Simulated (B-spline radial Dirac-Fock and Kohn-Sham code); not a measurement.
## Relativistic shifts of the levels of Ac⁶¹⁺

System: actinium as Ac⁶¹⁺, [Ar] 3d10.

Both columns are ΔSCF binding energies of the configuration average from a radial B-spline solver: non-relativistic Hartree-Fock with a point nucleus, and Dirac-Fock with a finite nucleus and the Coulomb interaction alone, averaged over the two j levels with weights 2j+1.

| shell | Hartree-Fock (eV) | Dirac-Fock (eV) | shift (eV) | shift (%) |
| --- | --- | --- | --- | --- |
| 1s | 98063.3 | 111269.9 | +13206.64 | +13.47 |
| 2s | 20005.6 | 23698.7 | +3693.09 | +18.46 |
| 2p | 19447.9 | 20771.5 | +1323.55 | +6.81 |
| 3s | 7520.3 | 8554.8 | +1034.52 | +13.76 |
| 3p | 7261.2 | 7700.5 | +439.22 | +6.05 |
| 3d | 6798.3 | 6839.1 | +40.80 | +0.60 |

Relativity binds 1s, 2s, 2p, 3s, 3p, 3d more strongly, among those listed most of all 2s in relative terms.

Values without a named source are computed, but for edge energies of neutral atoms, which are taken from tables.
